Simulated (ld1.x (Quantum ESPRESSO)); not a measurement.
# helium: TM pseudisation with PBEsol, scalar-relativistic reference atom.

| Quantity | Value |
| --- | --- |
| Element | He |
| Generator | ld1.x (Quantum ESPRESSO) 7.5 |
| Type | norm-conserving Troullier–Martins (Kleinman–Bylander form) |
| Functional | PBEsol |
| Relativity | scalar-relativistic |
| Frozen core | none |
| Valence charge | 2 |
| Reference configuration | 1s2 |
| Partial waves | 1s (bound): rc 0.50 bohr; 2p channel at 0.5 Ry: rc 0.55 bohr |
| Local potential | all-electron potential smoothed inside 0.45 bohr (lloc = -1) |
| Core correction | none |

All-electron outer shells of the reference configuration (PBEsol, scalar-relativistic, ld1.x):

| shell | level (eV) | outermost node (bohr) | outermost maximum (bohr) |
| --- | --- | --- | --- |
| 1s | -15.50 | – | 0.57 |

Does the generator finish with these settings?

Yes, a potential is produced and its reference levels are reproduced.

Estimate the cutoffs (Ry, on a coarse ladder) from which the occupation-weighted sum of valence levels, in a spherical-Bessel basis at the reference potential, stays within 10 and 1 mRy of its value at 400 Ry.

160 Ry and 230 Ry.

Does the potential have ghost states?

No extra level below or beside the all-electron valence levels (s, p, d, f tested).

Tests: 1s1; 1s1.5. Which has the largest error in its energy relative to the reference configuration, and how large is it?

1s1, with +1.7 meV (all-electron minus pseudo) on +26.59 eV.

Timing: the calculation behind this needed 0.32 s (wall time) on one thread (processor not recorded).
